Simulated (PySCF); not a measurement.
## Working out the ionisation energy of Rn

Rn [Rn] (1S) → Rn⁺ [Xe] 4f14 5d10 6s2 6p5 (2P). Calculation: PySCF 2.14, in def2-QZVPPD with the def2 core potential (60 electrons) (8s7p5d4f1g, 91 functions); scalar relativity through the core potential. Frozen: 5s2 5p6 5d10. Energies in hartree (1 hartree = 27.21139 eV):

```tsv
part	Rn (lower)	Rn⁺ (upper)
UHF	-287.543490	-287.148660
CCSD correlation	-0.164228	-0.133987
(T)	-0.005821	-0.004015
```

Q: What does Hartree-Fock give?

A: (-287.148660) − (-287.543490) = 0.394830 hartree = 10.744 eV.

Q: What do CCSD and CCSD(T) give?

A: The CCSD correlation energies differ by 0.030241 hartree = 0.823 eV and the triples by 0.001806 hartree = 0.049 eV, so CCSD gives 11.567 eV and CCSD(T) 11.616 eV.

Reference: 10.748 eV (measured; NIST Atomic Spectra Database, ionization energies), between the lowest levels; spin-orbit coupling is absent from the calculation.

What remains against the reference includes basis incompleteness, the frozen core and higher excitations.
